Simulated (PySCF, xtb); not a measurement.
Si(GeH3)(H)2(OMe) (CH8GeOSi), SMILES CO[SiH2][GeH3].

xtb with GFN2-xTB at its own geometry gives an orbital gap of 5.14 eV and a dipole moment of 1.53 D.

Coordinates come from a PBE0-D3(BJ)/def2-SVP optimisation. This is a generated structure with no PubChem entry under its InChIKey; it may be hypothetical. One conformer was computed; it need not be the lowest.

Q: What does PySCF with PBE/def2-TZVP give? (The exact figures need the calculation; the answer reports its results.)

A: gap 5.31 eV (levels -6.35 and -1.04 eV), dipole 0.90 D.
